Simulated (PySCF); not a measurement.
Working out the ionisation energy of At⁺

At⁺ [Xe] 4f14 5d10 6s2 6p4 (3P) → At²⁺ [Xe] 4f14 5d10 6s2 6p3 (4S). All numbers are calculated (PySCF 2.14, a scalar-relativistic core potential, in aug-cc-pVTZ-PP with one added diffuse shell each of d, f type with ECP60MDF (6s5p5d3f, 67 functions)). Frozen: 5s2 5p6 5d10. Energies in hartree (1 hartree = 27.21139 eV):

```
             part  At⁺ (lower)  At²⁺ (upper)
              UHF  -261.030322   -260.418725
MP2 opposite-spin    -0.057962     -0.037999
    MP2 same-spin    -0.017179     -0.014444
```

Task: What does Hartree-Fock give?

Result: (-260.418725) − (-261.030322) = 0.611597 hartree = 16.642 eV.

Task: What do MP2 and SCS-MP2 (6/5 opposite-spin, 1/3 same-spin) give?

Result: The opposite-spin parts differ by 0.543 eV and the same-spin parts by 0.074 eV. MP2: 16.642 + (0.543) + (0.074) = 17.259 eV. SCS-MP2: 16.642 + 1.2 × (0.543) + (0.074)/3 = 17.318 eV.

Reference: 17.88 ± 0.02 eV (semi-empirical (NIST evaluation); NIST Atomic Spectra Database, ionization energies), between the lowest levels; spin-orbit coupling is absent from the calculation.

What remains against the reference includes basis incompleteness, the frozen core and correlation beyond second order.
